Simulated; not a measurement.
Reactions of CH$_{5}$BF$_{2}$Si (`CB(F)[SiH2]F`).

Calculated with an electronic-structure code (gas phase, PBE0-D4/def2-TZVP geometries, no zero-point term in ΔE). CBS: MP2 limit from def2 TZ/QZ plus the TZ coupled-cluster correction, frozen cores. This one scheme is used for every species. Functionals use def2-TZVPP. For Ge outer-core shells are correlated without core-valence functions, which leaves a few kJ/mol of doubt a bond. Scalar relativity is left out up to krypton. Each species was taken in one conformer, which may not be the lowest.

| reaction | CCSD(T)/CBS(def2) (eV) |
| --- | --- |
| `CB(F)[SiH2]F` + `[SiH3]P` → `F[SiH2]P[SiH3]` + `CBF` | -0.61 |
| `CB(F)[SiH2]F` → `BC(F)[SiH2]F` | 2.33 |
| `CB(F)[SiH2]F` + `CC(=O)O` → `CC(=O)O[SiH2]F` + `CBF` | -1.36 |
| `CB(F)[SiH2]F` → `FB(F)C[SiH3]` | ? |
| `CB(F)[SiH2]F` + `O[SiH](F)[NH][GeH3]` → `O[SiH](F)N[SiH2]F` + `C[B](F)[GeH3]` | -0.90 |
| `CB(F)[SiH2]F` + `[AlH3]` → `CB(F)[SiH2][AlH2]` + H–F | 1.08 |
| `CB(F)[SiH2]F` + CH₃OH → `COB(F)[SiH2]F` + CH₄ | -1.53 |
| `CB(F)[SiH2]F` + `OBCO` → `CB(F)[SiH2]O` + `OBCF` | ? |
| `CB(F)[SiH2]F` + `CC(=O)O[SiH3]` → `CB(F)OC(C)=O` + `F[SiH2][SiH3]` | ? |
| `CB(F)[SiH2]F` + `CO[SiH2]N[SiH2]O` → `CB(F)[SiH2]O` + `CO[SiH2]N[SiH2]F` | 0.01 |

(1) Fill in the missing values. (Estimate.)

Largest T1 diagnostic: 0.015, for `CC(=O)O`.

## Answers

(1) The calculation gave: `CB(F)[SiH2]F` → `FB(F)C[SiH3]`: -0.69 eV; `CB(F)[SiH2]F` + `OBCO` → `CB(F)[SiH2]O` + `OBCF`: +0.55 eV; `CB(F)[SiH2]F` + `CC(=O)O[SiH3]` → `CB(F)OC(C)=O` + `F[SiH2][SiH3]`: -0.57 eV.

Wall times of runs on species here (2 to 15 atoms): PBE0-D4/def2-TZVPP single point (25 runs), 0.15 to 6 s each on 2 to 4 threads, plus one NVIDIA H100 GPU for 4 of the runs; PBE0-D4/def2-TZVP vibrational analysis (16 runs), 1.2 s to 4.9 min each on 2 to 4 threads, plus one NVIDIA H100 GPU for one of the runs. They ran on various AMD EPYC, Arm Neoverse and Intel Xeon processors (where recorded). Some hosts and some GPUs were shared, and the program was a development build.
